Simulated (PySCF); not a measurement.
Geometry:
```csv
atom,x (Å),y (Å),z (Å)
Al1,-0.021,-0.078,-0.060
C2,1.888,-0.162,0.353
C3,2.361,-1.383,1.143
H4,2.179,0.776,0.861
H5,2.414,-0.114,-0.622
H6,3.454,-1.386,1.286
H7,1.907,-1.425,2.146
H8,2.096,-2.325,0.638
C9,-1.064,1.511,-0.514
C10,-2.513,1.284,-0.946
H11,-0.505,2.061,-1.295
H12,-1.023,2.185,0.364
H13,-3.033,2.231,-1.164
H14,-2.578,0.663,-1.853
H15,-3.096,0.764,-0.170
C16,-0.973,-1.790,-0.048
N17,-1.520,-2.816,-0.057
```

- shieldings: GIAO B3LYP/pcSseg-1 (pcSseg-2 on Al)
- geometry from PBE0-D3(BJ)/def2-SVP
- code: PySCF 2.14
- non-relativistic Hamiltonian, averaged over atoms made equivalent by symmetry, fast rotation or ring inversion, a single conformation, gas phase

Chemical shifts δ = σref − σ; 13C (179.24 ppm), 1H (31.38 ppm) against TMS; 27Al (571.15 ppm) against [Al(H2O)6]3+; 15N (263.54 ppm) vs NH3, all at this level.

```json
{"atoms": "C3/C10", "nucleus": "13C", "count": "2", "δ (ppm)": "10.1"}
{"atoms": "H4/H5/H11/H12", "nucleus": "1H", "count": "4", "δ (ppm)": "0.24"}
{"atoms": "H6/H7/H8/H13/H14/H15", "nucleus": "1H", "count": "6", "δ (ppm)": "1.26"}
{"atoms": "Al1", "nucleus": "27Al", "count": "1", "δ (ppm)": "?"}
{"atoms": "N17", "nucleus": "15N", "count": "1", "δ (ppm)": "379.1"}
{"atoms": "C2/C9", "nucleus": "13C", "count": "2", "δ (ppm)": "6.0"}
{"atoms": "C16", "nucleus": "13C", "count": "1", "δ (ppm)": "?"}
```

Q: Complete the table.

A: 
- C16: 129.8 ppm, carbon bonded to Al, N
- Al1: 286.6 ppm, aluminium bonded to 3 C

Shifts are as computed, not scaled to solution data. Of 1309 compounds with measured shifts, 239 miss one by over three times the rms of a fit or turn the order of signals round; such compounds aren't used in these exercises. Experimental scales use liquid or dissolved standards, which lie at an offset from isolated NH3 (liquid NH3: subtract about 20 ppm). Unscaled 15N shifts of sp2 nitrogen come out 20 to 40 ppm too high even then.

The B3LYP/pcSseg-1 Al:pcSseg-2 NMR shielding run behind this (17 atoms in its input) took 36 s (wall time) on one thread of Intel Xeon at 2.7 GHz, with a peak memory of 1.1 GiB. The host was shared with other jobs, which can slow a run.
